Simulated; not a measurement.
Reactions of ClFGaGeH₃ (`[F][Ga]([Cl])[GeH3]`).

Computed with an electronic-structure code on PBE0-D4/def2-TZVP structures; ΔE is electronic, products minus reactants. CBS: MP2 limit from def2 TZ/QZ plus the TZ coupled-cluster correction, frozen cores. This one scheme is used for every species, atoms too. DFT in def2-TZVPP. B3LYP here is the variant with VWN-RPA as its local correlation; programs differ in this. Open shells (•) are unrestricted, without spin–orbit coupling. Spin–orbit coupling would lower the free atoms: a little for Cl, F; clearly for Ga, Ge. For Ga, Ge outer-core shells are correlated without core-valence functions, so the limit isn't a true one: a few kJ/mol of doubt a bond, and 10 to 20 or more in all where bonds break to atoms. Scalar relativity is left out up to krypton. One conformer a species, not always the lowest.

```json
{"reaction": "`[F][Ga]([Cl])[GeH3]` + NH₃ → `[NH2][Ga]([F])[GeH3]` + HCl", "B3LYP-D4 (eV)": "0.83", "r2SCAN-D4 (eV)": "0.84"}
{"reaction": "`[F][Ga]([Cl])[GeH3]` + NH₃ → `[NH2][Ga]([F])[Cl]` + GeH₄", "B3LYP-D4 (eV)": "0.19", "r2SCAN-D4 (eV)": "0.15"}
{"reaction": "`[F][Ga]([Cl])[GeH3]` + `[CH2]1[AlH][SiH2]1` → `[GeH3][Al]1[CH2][SiH2]1` + `[F][GaH][Cl]`", "B3LYP-D4 (eV)": "0.13", "r2SCAN-D4 (eV)": "0.06"}
{"reaction": "`[F][Ga]([Cl])[GeH3]` + H₂S → `[F][Ga]([SH])[Cl]` + GeH₄", "B3LYP-D4 (eV)": "-0.33", "r2SCAN-D4 (eV)": "-0.39"}
{"reaction": "`[F][Ga]([Cl])[GeH3]` + H₂ → `[F][GaH][Cl]` + GeH₄", "B3LYP-D4 (eV)": "0.32", "r2SCAN-D4 (eV)": "0.32"}
{"reaction": "`[F][Ga]([Cl])[GeH3]` + `CBS` → `CB[S][GeH3]` + `[F][GaH][Cl]`", "B3LYP-D4 (eV)": "0.12", "r2SCAN-D4 (eV)": "0.09"}
{"reaction": "`[F][Ga]([Cl])[GeH3]` → Cl• + F• + Ga• + Ge• + 3 H•", "B3LYP-D4 (eV)": "19.82", "r2SCAN-D4 (eV)": "20.38"}
```

Task: Give the CCSD(T)/CBS values in the same order. (Best estimate.)

Result: The calculation gave: 0.75, 0.11, 0.08, -0.37, 0.31, 0.08, 20.35 eV.

Largest T1 diagnostic: 0.013, for `[NH2][Ga]([F])[GeH3]`.

Wall-clock times of runs on species here (2 to 11 atoms): PBE0-D4/def2-TZVPP single point (14 runs), 0.05 to 4.9 s each; r2SCAN-D4/def2-TZVPP single point (14 runs), 0.2 to 8 s each; PBE0-D4/def2-TZVP relaxation (14 runs), 0.15 to 66 s each; PBE0-D4/def2-TZVP vibrational analysis (12 runs), 0.15 s to 2.8 min each. They ran on 2 to 4 threads of various AMD EPYC, Arm Neoverse and Intel Xeon processors (where recorded). Some hosts were shared, and the program was a development build.
